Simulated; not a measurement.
Pu24+, configuration [Xe] 4f14 5d2 (the NIST ground configuration).

Method: Dirac Kohn-Sham, PBE, spin-unpolarised, spherical densities, point nucleus; open shells are shared between the two j in proportion to 2j + 1; computed with a radial shooting solver on a logarithmic mesh with Libxc functionals.

Energy parts (Ry):
total: -58950.3002
kinetic: 73363.9194
electron-nucleus: -150135.5717
Hartree: 18771.6123
exchange-correlation: -950.2602

Orbitals (lengths in bohr, moments of r in powers of bohr; <r^-3> diverges for s and p1/2; r(90%) holds 90 % of the orbital's charge):
1s1/2: occ. 2; eigenvalue (Ry) -9018.449; r(90%) 0.0245
2s1/2: occ. 2; eigenvalue (Ry) -1733.549; r(90%) 0.0866
2p1/2: occ. 2; eigenvalue (Ry) -1673.760; r(90%) 0.0749
2p3/2: occ. 4; eigenvalue (Ry) -1360.227; r(90%) 0.0888; <r^-3> 38230
3s1/2: occ. 2; eigenvalue (Ry) -472.5589; r(90%) 0.210
3p1/2: occ. 2; eigenvalue (Ry) -445.5343; r(90%) 0.202
3p3/2: occ. 4; eigenvalue (Ry) -372.7535; r(90%) 0.228; <r^-3> 9588
3d3/2: occ. 4; eigenvalue (Ry) -330.6301; r(90%) 0.204; <r^-3> 1711
3d5/2: occ. 6; eigenvalue (Ry) -316.0391; r(90%) 0.211; <r^-3> 1300
4s1/2: occ. 2; eigenvalue (Ry) -152.8195; r(90%) 0.441
4p1/2: occ. 2; eigenvalue (Ry) -140.5714; r(90%) 0.443
4p3/2: occ. 4; eigenvalue (Ry) -121.1921; r(90%) 0.493; <r^-3> 2591
4d3/2: occ. 4; eigenvalue (Ry) -101.8791; r(90%) 0.498; <r^-3> 437.7
4d5/2: occ. 6; eigenvalue (Ry) -98.31350; r(90%) 0.512; <r^-3> 323.8
4f5/2: occ. 6; eigenvalue (Ry) -72.93275; r(90%) 0.510; <r^-3> 81.99
4f7/2: occ. 8; eigenvalue (Ry) -71.96981; r(90%) 0.517; <r^-3> 76.60
5s1/2: occ. 2; eigenvalue (Ry) -64.14764; r(90%) 0.855
5p1/2: occ. 2; eigenvalue (Ry) -59.07438; r(90%) 0.882
5p3/2: occ. 4; eigenvalue (Ry) -53.56762; r(90%) 0.962; <r^-3> 755.5
5d3/2: occ. 0.8; eigenvalue (Ry) -45.77457; r(90%) 1.03; <r^-3> 119.8
5d5/2: occ. 1.2; eigenvalue (Ry) -44.80190; r(90%) 1.05; <r^-3> 89.51
6s1/2: occ. 0; eigenvalue (Ry) -35.22118; r(90%) 1.46
6p1/2: occ. 0; eigenvalue (Ry) -32.92424; r(90%) 1.51
6p3/2: occ. 0; eigenvalue (Ry) -30.69345; r(90%) 1.62; <r^-3> 313.3

The highest occupied level is 5d5/2 at -609.56 eV. For comparison, the ionisation energy in NIST's Atomic Spectra Database is 637 eV (theoretical). In exact Kohn-Sham theory the highest level is minus the ionisation energy; the functional's error, spin-orbit coupling or QED terms that a run lacks, the filling of open shells and the uncertainty of a tabulated value can all part the two. Summed over all electrons, <r^2> = 9.592 bohr^2, which gives a Langevin (diamagnetic) susceptibility term of -7.6 x 10^-6 cm^3/mol.

Beside tabulated values, note that spin-unpolarised runs miss the spin-polarisation part of the exchange energy of open shells.

Run time: the calculation behind this took 0.24 s of wall time on one thread (processor not recorded).
